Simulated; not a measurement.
A set of 12 reactions (redistribution), with CCSD(T)/CBS values in kJ/mol:

```json
{"reaction": "`B[Si](F)(F)F` + `NC/N=C/[SiH3]` → `B/C=N/CN` + `F[Si](F)(F)[SiH3]`", "ΔE": "-36.9"}
{"reaction": "`C[SiH](O)CF` + `[OH][GeH2][O][SiH3]` → `C[SiH](O)[O][GeH2][OH]` + `FC[SiH3]`", "ΔE": "-27.1"}
{"reaction": "`C[O][Mg][CH3]` + `N[Si](N)(O)[SiH3]` → `[CH3][Mg][NH2]` + `CO[Si](N)(O)[SiH3]`", "ΔE": "19.4"}
{"reaction": "`ClB1NCO1` + `N#C[SiH](F)Cl` → `B1NCO1` + `N#C[Si](F)(Cl)Cl`", "ΔE": "-13.2"}
{"reaction": "`Cl[SiH2]C[SiH2]Cl` + `C[SiH](O)S` → `C[SiH](S)[SiH2]Cl` + `OC[SiH2]Cl`", "ΔE": "230.1"}
{"reaction": "`B[SiH](F)F` + `O[Si]([SiH3])([SiH3])Cl` → `F[SiH](F)[SiH3]` + `B[Si](O)([SiH3])Cl`", "ΔE": "11.5"}
{"reaction": "`[OH][Ti]([SH])([Cl])[Cl]` + `[Cl][Al]1[CH2][SiH2]1` → `[OH][Ti]([Cl])([Cl])[Cl]` + `[SH][Al]1[CH2][SiH2]1`", "ΔE": "-5.6"}
{"reaction": "`[SiH3][O][Zn][Cl]` + `[CH3][SnH2][F]` → `[SiH3][O][ZnH]` + `[F][SnH2][CH2]Cl`", "ΔE": "202.6"}
{"reaction": "`[SiH3][O][Zn][Cl]` + `O[Si]F` → `[F][Zn][Cl]` + `O[Si]O[SiH3]`", "ΔE": "17.6"}
{"reaction": "`N[Si](O)(F)Cl` + `[SiH3]O[SiH](Br)O[SiH3]` → `N[Si](O)(F)Br` + `[SiH3]O[SiH](Cl)O[SiH3]`", "ΔE": "4.0"}
{"reaction": "`CNB(C)O` + `N[SiH2][SiH](N)O` → `CBNC` + `N[Si@H](O)[Si@H](N)O`", "ΔE": "-3.9"}
{"reaction": "`C[Si@@H](O)O[Si@H](O)Cl` + `O[SiH2][SiH](O)F` → `O[Si@H](Cl)[Si@@H](O)F` + `C[SiH](O)O[SiH2]O`", "ΔE": "8.9"}
```

Gas-phase electronic energies from the program, PBE0-D4/def2-TZVP geometries. CCSD(T)/CBS is the MP2 limit (def2-TZVPP, def2-QZVPP) plus CCSD(T) − MP2 in def2-TZVPP, frozen cores. This one scheme is used for every species. Double bonds are as drawn, so ΔE can hold a change between cis and trans. DFT in def2-TZVPP. B3LYP here is the variant with VWN-RPA as its local correlation; programs differ in this. def2 core potentials past Kr. For Br, Ge, Mg, Sn, Ti outer-core shells are correlated without core-valence functions, which leaves a few kJ/mol of doubt a bond. Scalar relativity is left out up to krypton. One conformer a species, not always the lowest. Close contacts that the SMILES don't draw, and that count in the energies: Cl···B 2.33 Å in `B[Si](O)([SiH3])Cl`.

Give the mean, mean absolute and largest difference (level minus CCSD(T)/CBS, kJ/mol) for: r2SCAN-D4, PBE0-D4, B3LYP-D4, ωB97X-V, B2PLYP, r2SCAN, HF/def2-TZVPP, MP2/def2-TZVPP, CCSD/def2-TZVPP, HF/def2-QZVPP, MP2/def2-QZVPP, SCS-MP2/def2-QZVPP, MP2/CBS(def2), CCSD/CBS(def2). (An estimate is asked.)

Computed: 
| level | mean | mean absolute | largest |
| --- | --- | --- | --- |
| r2SCAN-D4 | -3.8 | 4.7 | -13.9 |
| PBE0-D4 | -4.4 | 5.9 | -19.8 |
| B3LYP-D4 | -3.6 | 4.0 | -15.2 |
| ωB97X-V | -2.0 | 3.0 | -10.1 |
| B2PLYP | -0.6 | 2.1 | -7.7 |
| r2SCAN | -3.6 | 4.5 | -14.4 |
| HF/def2-TZVPP | 6.8 | 8.2 | 31.6 |
| MP2/def2-TZVPP | 1.2 | 3.1 | 13.9 |
| CCSD/def2-TZVPP | 1.2 | 2.8 | 5.4 |
| HF/def2-QZVPP | 7.1 | 9.0 | 31.6 |
| MP2/def2-QZVPP | 1.4 | 2.4 | 14.6 |
| SCS-MP2/def2-QZVPP | 1.9 | 2.8 | 10.2 |
| MP2/CBS(def2) | 1.5 | 2.8 | 14.1 |
| CCSD/CBS(def2) | 1.5 | 1.8 | 6.3 |

The largest T1 diagnostic in the set is 0.026, for `[OH][Ti]([SH])([Cl])[Cl]` (customary mark 0.02).

CCSD(T)/CBS is a level of theory with its own doubt, and the functionals carry their triple-zeta basis error, so these figures describe this set and don't rank the functionals.

Wall-clock times of runs on species here (3 to 15 atoms): PBE0-D4/def2-TZVPP single point (47 runs), 0.9 to 20 s each on 2 to 4 threads, plus one NVIDIA H100 GPU for 8 of the runs; B3LYP-D4/def2-TZVPP single point (47 runs), 1.1 to 20 s each on 2 to 4 threads, plus one NVIDIA H100 GPU for 8 of the runs; wB97X-V/def2-TZVPP single point (47 runs), 2.3 to 30 s each on 2 to 4 threads, plus one NVIDIA H100 GPU for 8 of the runs; MP2/def2-QZVPP single point (42 runs), 3.1 to 40 s each on 2 to 4 threads, plus one NVIDIA H100 GPU for 10 of the runs; PBE0-D4/def2-TZVP relaxation (47 runs), 4.8 s to 2.8 min each on 2 to 4 threads, plus one NVIDIA H100 GPU for 10 of the runs; PBE0-D4/def2-TZVP vibrational analysis (33 runs), 14 s to 3.6 min each on 2 to 4 threads, plus one NVIDIA H100 GPU for 2 of the runs. They ran on various AMD EPYC, Arm Neoverse and Intel Xeon processors (where recorded). Some hosts and some GPUs were shared with other jobs. The program was a development build.
